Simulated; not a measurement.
Q: Coherent X-ray form factor from a spherical all-electron density. Method: scalar-relativistic Kohn-Sham, PBE, spin-polarised, spherical densities, point nucleus; computed with a radial shooting solver on a logarithmic mesh with Libxc functionals.

sin(theta)/lambda (1/angstrom)  f0 (electrons)
0.05                                    82.127
0.1                                     79.713
0.15                                    76.262
0.2                                     72.335
0.25                                    68.349
0.3                                     64.531
0.4                                     57.641
0.5                                     51.695
0.6                                     46.583
0.8                                     38.482
1                                       32.343
1.25                                    26.277
1.5                                     21.626
2                                       16.058

The species is in the configuration that NIST lists as its ground one. Which atom or ion scatters so?

A: The radon ion Rn3+, [Hg] 6p3. Extrapolating in s^2 from the first two rows gives f0(0) = 82.9, near the electron count 83; among species with that count, the fall with angle is slower the higher Z, and the table is that of Z = 86; from so few rows the species is fixed only to a neighbour or two.

The run behind this took 0.78 s of wall time on one thread (processor not recorded).
